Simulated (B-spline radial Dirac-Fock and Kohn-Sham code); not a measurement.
Ionisation of each subshell: Cm¹⁰⁺

System: the Cm¹⁰⁺ ion, [Xe] 4f14 5d10 5f4 6s2 6p2; nuclear rms radius 5.8153 fm (A = 247).

Model: ΔSCF Dirac-Fock with Breit, self-energy and vacuum polarisation, finite nucleus, configuration average. Program: a B-spline atomic structure program. Correlation and solid-state effects are left out. Energies are counted from the vacuum level.

All terms are in eV, carry their sign (relaxation lowers the binding energy) and add up to the binding energy; ⟨r⟩ is the mean radius of the orbital in the initial state.

```csv
subshell,−ε (Koopmans),relaxation,Gaunt,retardation,QED,binding energy,⟨r⟩ (bohr)
K,129359.5,-104.40,-617.40,60.00,-298.45,128399.2,0.013
L1,24883.5,-60.82,-76.83,6.07,-50.78,24701.2,0.053
L2,24010.5,-66.98,-129.08,11.88,-5.04,23821.3,0.043
L3,19266.2,-60.01,-79.90,19.50,-6.87,19139.0,0.053
M1,6573.8,-32.92,-15.51,1.25,-11.93,6514.7,0.138
M2,6176.1,-34.65,-25.92,1.92,-1.54,6116.0,0.129
M3,5060.2,-30.82,-15.54,4.00,-1.87,5016.0,0.148
M4,4440.5,-34.69,-11.56,1.15,0.81,4396.2,0.128
M5,4221.3,-33.46,-8.15,1.26,0.28,4181.3,0.134
N1,1879.8,-13.72,-3.67,0.30,-3.21,1859.5,0.298
N2,1696.8,-13.95,-6.22,0.44,-0.34,1676.7,0.296
N3,1395.8,-12.00,-3.36,0.98,-0.44,1381.0,0.332
N4,1105.9,-12.37,-1.98,0.17,0.25,1092.0,0.327
N5,1051.0,-11.80,-1.16,0.20,0.12,1038.4,0.338
N6,668.5,-12.82,-0.01,-0.10,0.24,655.9,0.324
N7,653.9,-12.51,0.37,-0.09,0.18,641.9,0.329
O1,559.4,-4.11,-0.87,0.07,-0.82,553.7,0.616
O2,483.1,-3.94,-1.42,0.09,-0.06,477.8,0.637
O3,407.8,-3.13,-0.70,0.23,-0.08,404.2,0.710
O4,292.0,-2.66,-0.29,0.02,0.08,289.2,0.775
O5,280.4,-2.44,-0.12,0.03,0.05,277.9,0.800
"O6,7",156.0,-1.37,0.12,-0.02,0.04,154.7,1.011
P1,197.3,-0.60,-0.22,0.01,-0.21,196.3,1.246
"P2,3",160.8,-0.39,-0.23,0.05,-0.02,160.2,1.467
```

For the deepest level, K (1s), the Breit terms make up -0.434 % of the binding energy, QED -0.232 % and orbital relaxation -0.081 %.

Spin-orbit splittings: 2p 4682.3 eV, 3p 1100.0 eV, 3d 215.0 eV, 4p 295.7 eV, 4d 53.59 eV, 4f 13.98 eV, 5p 73.65 eV, 5d 11.33 eV.

Going to the tabulated ground configuration of the next ion removes an electron from O6,7 (5f), computed at 154.7 eV. NIST lists 167 ± 8 eV as the ionisation energy of this species (theoretical), +12.27 eV from the computed value. Where a p, d or f shell is open in either ion the computed value averages over both j values and all terms, while the table refers to the lowest levels; that difference holds spin-orbit splitting (largest in heavy or highly charged ions), term energies where several electrons share open shells, and correlation, and it can reach 10 % or more.
